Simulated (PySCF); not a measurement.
H$_{3}$Ge, charge +1, singlet, at a GFN2-xTB geometry (a state made from the parent by changing its charge); PySCF with TPSS/pcseg-1.

Input for PySCF:
```python
from pyscf import gto, scf, dft

mol = gto.Mole()
mol.atom = '''
    Ge    0.00000000   -0.00000000    0.00000000
    H    -0.88971183   -1.24841201    0.02427913
    H    -0.63613082    1.39498595    0.00780546
    H     1.52584266   -0.14657395   -0.03208459
'''
mol.basis = 'pcseg-1'
mol.charge = 1
mol.verbose = 4
mol.build()

mf = dft.RKS(mol)
mf.xc = 'tpss'
mf.kernel()
mf.analyze()
```

What the program printed (banner, timings and long lists left out):

```
PySCF version 2.14.0

[INPUT] verbose = 4
[INPUT] num. atoms = 4
[INPUT] num. electrons = 34
[INPUT] charge = 1
[INPUT] spin (= nelec alpha-beta = 2S) = 0
[INPUT] symmetry False subgroup None
[INPUT] Mole.unit = angstrom
[INPUT] Symbol           X                Y                Z      unit          X                Y                Z       unit  Magmom
[...]
nuclear repulsion = 33.7317362085233
number of shells = 9
number of NR pGTOs = 103
number of NR cGTOs = 42
basis = pcseg-1
ecp = {}

******** <class 'pyscf.dft.rks.RKS'> ********
method = RKS
initial guess = minao
damping factor = 0
level_shift factor = 0
DIIS = <class 'pyscf.scf.diis.CDIIS'>
diis_start_cycle = 1
diis_space = 8
diis_damp = 0
SCF conv_tol = 1e-09
SCF conv_tol_grad = None
SCF max_cycles = 50
direct_scf = True
direct_scf_tol = 1e-13
XC library pyscf.dft.libxc version 7.1.2
    S. Lehtola, C. Steigemann, M. J. T. Oliveira, and M. A. L. Marques,  SoftwareX 7, 1–5 (2018)
XC functionals = tpss
    J. Tao, J. P. Perdew, V. N. Staroverov, and G. E. Scuseria,  Phys. Rev. Lett. 91, 146401 (2003)
    J. P. Perdew, J. Tao, V. N. Staroverov, and G. E. Scuseria,  J. Chem. Phys. 120, 6898 (2004)
    J. Tao, J. P. Perdew, V. N. Staroverov, and G. E. Scuseria,  Phys. Rev. Lett. 91, 146401 (2003)
    J. P. Perdew, J. Tao, V. N. Staroverov, and G. E. Scuseria,  J. Chem. Phys. 120, 6898 (2004)
radial grids:
    Treutler-Ahlrichs [JCP 102, 346 (1995); DOI:10.1063/1.469408] (M4) radial grids

becke partition: Becke, JCP 88, 2547 (1988); DOI:10.1063/1.454033
pruning grids: <function nwchem_prune>
grids dens level: 3
symmetrized grids: False
atomic radii adjust function: <function treutler_atomic_radii_adjust>
small_rho_cutoff = 0
Set gradient conv threshold to 3.16228e-05
Initial guess from minao.
tot grids = 50064
init E= -2077.71817015352
[...]
cycle= 1 E= -2078.1635902206  delta_E= -0.445  |g|= 0.322  |ddm|= 1.86
[...]
cycle= 2 E= -2078.17710892153  delta_E= -0.0135  |g|= 0.249  |ddm|= 1.03
[...]
cycle= 3 E= -2078.19596024988  delta_E= -0.0189  |g|= 0.00497  |ddm|= 0.447
[...]
cycle= 4 E= -2078.19596983807  delta_E= -9.59e-06  |g|= 0.000374  |ddm|= 0.00782
[...]
cycle= 5 E= -2078.19596990476  delta_E= -6.67e-08  |g|= 7.67e-05  |ddm|= 0.000839
[...]
cycle= 6 E= -2078.19596990735  delta_E= -2.59e-09  |g|= 8.94e-06  |ddm|= 0.000162
[...]
cycle= 7 E= -2078.19596990739  delta_E= -4.14e-11  |g|= 6.11e-08  |ddm|= 1.84e-05
[...]
Extra cycle  E= -2078.19596990739  delta_E= 1.36e-12  |g|= 2.77e-08  |ddm|= 9.27e-08
converged SCF energy = -2078.19596990739
**** SCF Summaries ****
Total Energy =                       -2078.195969907390918
Nuclear Repulsion Energy =              33.731736208523323
One-electron Energy =                -2952.031361850914891
Two-electron Energy =                  840.103655735000757
Two-electron Coulomb Energy =          919.904367646367518
DFT Exchange-Correlation Energy =      -79.800711911366733
HOMO-LUMO gap [eV] =                     5.297560472433785
**** MO energy ****
[...]
 ** Mulliken pop on meta-lowdin orthogonal AOs  **
 ** Mulliken pop  **
 ** Mulliken atomic charges  **
charge of    0Ge =      0.84262
charge of    1H =      0.05246
charge of    2H =      0.05246
charge of    3H =      0.05246

WARN: System has nonzero charge 1; the dipole moment is origin-dependent.
Location of origin: [0. 0. 0.]

Dipole moment(X, Y, Z, Debye):  0.00000,  0.00000,  0.00000
```
